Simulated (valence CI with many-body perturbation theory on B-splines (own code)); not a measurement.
**E1 line list for Bh102+**

Level of theory: relativistic CI+MBPT: three valence electrons over a frozen Dirac-Fock core [He], radial functions for each j: 11 s, 11 p, 10 d, 8 f, 5 g, 2 h, with the one-electron correlation potential Σ1 (screened to all orders), the two-electron term Σ2, the three-electron term Σ3, Breit, model QED; selected single and double excitations, second order for the rest, scaled by the run's own slope (own B-spline code, finite nucleus).

The last digits are not significant, and no measured levels were compared; by estimate large intervals hold to a few tenths of a per cent, small ones and those within an open d or f shell to about a per cent.

Lines 1 to 50 of 585 in falling wavelength, among levels below 42262 eV, chosen from the strongest by gf and those to the six lowest levels. Wavelengths and rates use the calculated energies. Electric multipoles are in the length gauge, E1 and E2 with the static RPA response of the core. Weak lines are less certain than strong ones. Lines between different terms over intervals too small for the method are left out, as are lines whose strength nearly cancels. The highest levels of a list are the least certain.

Levels are named by their leading jj configuration (3d3/2^4 stands for four electrons in 3d with j = 3/2), which in mixed levels can hold well under half, so a name can repeat and another be missing. Letters in brackets count levels of one name in rising energy.

```
λ vac (Å)                       Upper                       Lower   A (s⁻¹)  log gf  Branch %
    367.2  (2s 2p1/2 5g9/2) J=9/2 [b]  (2s 2p1/2 5f7/2) J=7/2 [b]  8.12e+08   -0.78       0.0
    366.2       (2p1/2^2 5g9/2) J=9/2       (2p1/2^2 5f7/2) J=7/2  8.61e+08   -0.76       0.0
    365.0  (2s 2p1/2 5g9/2) J=9/2 [a]  (2s 2p1/2 5f7/2) J=7/2 [a]  8.69e+08   -0.76       0.0
    363.8          (2s^2 5g9/2) J=9/2          (2s^2 5f7/2) J=7/2  8.78e+08   -0.76       0.0
    358.2     (2s 2p1/2 5g9/2) J=11/2      (2s 2p1/2 5f7/2) J=9/2  9.20e+08   -0.67       0.0
    216.8      (2s 2p1/2 5g7/2) J=5/2      (2s 2p1/2 5f5/2) J=3/2  3.54e+09   -0.82       0.0
    214.6  (2s 2p1/2 5g7/2) J=7/2 [b]  (2s 2p1/2 5f5/2) J=5/2 [b]  3.77e+09   -0.68       0.0
    213.8       (2p1/2^2 5g7/2) J=7/2       (2p1/2^2 5f5/2) J=5/2  4.16e+09   -0.64       0.0
    213.6  (2s 2p1/2 5g7/2) J=7/2 [a]  (2s 2p1/2 5f5/2) J=5/2 [a]  4.17e+09   -0.64       0.0
    213.4          (2s^2 5g7/2) J=7/2          (2s^2 5f5/2) J=5/2  4.18e+09   -0.64       0.0
    211.3      (2s 2p1/2 5g7/2) J=9/2      (2s 2p1/2 5f5/2) J=7/2  4.30e+09   -0.54       0.0
    201.8       (2p1/2^2 5f7/2) J=7/2       (2p1/2^2 5d5/2) J=5/2  8.74e+09   -0.37       0.0
    196.9      (2s 2p1/2 5f7/2) J=5/2      (2s 2p1/2 5d5/2) J=3/2  8.37e+09   -0.53       0.0
    196.6  (2s 2p1/2 5f7/2) J=7/2 [b]  (2s 2p1/2 5d5/2) J=5/2 [b]  8.67e+09   -0.40       0.0
    195.5  (2s 2p1/2 5f7/2) J=7/2 [a]  (2s 2p1/2 5d5/2) J=5/2 [a]  9.60e+09   -0.36       0.0
    194.8      (2s 2p1/2 5f7/2) J=9/2      (2s 2p1/2 5d5/2) J=7/2  9.71e+09   -0.26       0.0
    189.6          (2s^2 5f7/2) J=7/2          (2s^2 5d5/2) J=5/2  1.05e+10   -0.34       0.0
    104.1       (2p1/2^2 4f7/2) J=7/2       (2p1/2^2 4d5/2) J=5/2  1.78e+10   -0.63       0.0
    104.0      (2s 2p1/2 4f7/2) J=5/2      (2s 2p1/2 4d5/2) J=3/2  1.58e+10   -0.81       0.0
    102.7  (2s 2p1/2 4f7/2) J=7/2 [b]  (2s 2p1/2 4d5/2) J=5/2 [b]  1.69e+10   -0.67       0.0
    101.0  (2s 2p1/2 4f7/2) J=7/2 [a]  (2s 2p1/2 4d5/2) J=5/2 [a]  1.93e+10   -0.63       0.0
    99.46      (2s 2p1/2 4f7/2) J=9/2      (2s 2p1/2 4d5/2) J=7/2  2.04e+10   -0.52       0.0
    98.38          (2s^2 4f7/2) J=7/2          (2s^2 4d5/2) J=5/2  2.10e+10   -0.61       0.0
    95.67      (2s 2p1/2 5f5/2) J=3/2      (2s 2p1/2 5d3/2) J=1/2  5.55e+10   -0.52       0.0
    94.42  (2s 2p1/2 5f5/2) J=5/2 [b]  (2s 2p1/2 5d3/2) J=3/2 [b]  6.56e+10   -0.28       0.0
    94.11       (2p1/2^2 5f5/2) J=5/2       (2p1/2^2 5d3/2) J=3/2  7.98e+10   -0.20       0.0
    93.32  (2s 2p1/2 5f5/2) J=5/2 [a]  (2s 2p1/2 5d3/2) J=3/2 [a]  8.11e+10   -0.20       0.0
    93.12          (2s^2 5f5/2) J=5/2          (2s^2 5d3/2) J=3/2  8.21e+10   -0.19       0.0
    92.91      (2s 2p1/2 5f5/2) J=7/2      (2s 2p1/2 5d3/2) J=5/2  8.28e+10   -0.07       0.0
    89.36      (2s 2p1/2 5d5/2) J=3/2      (2s 2p1/2 5p3/2) J=1/2  8.70e+10   -0.38       0.0
    89.29       (2p1/2^2 5d5/2) J=5/2       (2p1/2^2 5p3/2) J=3/2  1.21e+11   -0.06       0.0
    88.97      (2s 2p1/2 5d5/2) J=7/2      (2s 2p1/2 5p3/2) J=5/2  1.22e+11    0.06       0.0
    88.59  (2s 2p1/2 5d5/2) J=5/2 [a]  (2s 2p1/2 5p3/2) J=3/2 [a]  1.23e+11   -0.06       0.0
    88.44  (2s 2p1/2 5d5/2) J=5/2 [b]  (2s 2p1/2 5p3/2) J=3/2 [b]  1.05e+11   -0.13       0.0
    88.04          (2s^2 5d5/2) J=5/2          (2s^2 5p3/2) J=3/2  1.25e+11   -0.06       0.0
    49.44      (2s 2p1/2 4f5/2) J=3/2      (2s 2p1/2 4d3/2) J=1/2  1.14e+11   -0.78       0.0
    49.07  (2s 2p1/2 4f5/2) J=5/2 [b]  (2s 2p1/2 4d3/2) J=3/2 [b]  1.29e+11   -0.56       0.0
    48.92       (2p1/2^2 4f5/2) J=5/2       (2p1/2^2 4d3/2) J=3/2  1.59e+11   -0.47       0.0
    48.37  (2s 2p1/2 4f5/2) J=5/2 [a]  (2s 2p1/2 4d3/2) J=3/2 [a]  1.60e+11   -0.47       0.0
    48.18          (2s^2 4f5/2) J=5/2          (2s^2 4d3/2) J=3/2  1.64e+11   -0.46       0.0
    48.09      (2s 2p1/2 4f5/2) J=7/2      (2s 2p1/2 4d3/2) J=5/2  1.67e+11   -0.33       0.0
    45.81      (2s 2p1/2 4d5/2) J=7/2      (2s 2p1/2 4p3/2) J=5/2  3.26e+11   -0.09       0.0
    45.80       (2p1/2^2 4d5/2) J=5/2       (2p1/2^2 4p3/2) J=3/2  3.28e+11   -0.21       0.0
    45.33  (2s 2p1/2 4d5/2) J=5/2 [a]  (2s 2p1/2 4p3/2) J=3/2 [a]  3.33e+11   -0.21       0.0
    45.11  (2s 2p1/2 4d5/2) J=5/2 [b]  (2s 2p1/2 4p3/2) J=3/2 [b]  2.86e+11   -0.28       0.0
    44.94          (2s^2 4d5/2) J=5/2          (2s^2 4p3/2) J=3/2  3.33e+11   -0.22       0.0
    44.86      (2s 2p1/2 4d5/2) J=3/2      (2s 2p1/2 4p3/2) J=1/2  2.57e+11   -0.51       0.0
    32.40      (2s 2p1/2 2p3/2) J=5/2          (2s^2 2p3/2) J=3/2  1.29e+10   -1.91       9.2
    24.05       (2p1/2^2 2p3/2) J=3/2  (2s 2p1/2 2p3/2) J=3/2 [b]  3.47e+10   -1.92       0.0
    22.39  (2s 2p1/2 5d3/2) J=3/2 [b]  (2s 2p1/2 5p1/2) J=1/2 [b]  3.22e+12   -0.01       0.2
```

(1) How does gf follow from A for the line at 196.6 Å?

Results:

(1) gf = 1.4992 × (2J+1)_upper × A / σ², with σ = 508578 cm⁻¹ and 2J+1 = 8: gf = 0.402.

The calculation behind this took 99 s of wall time on one thread of Arm Neoverse V1. The host was shared, so the time is rough.
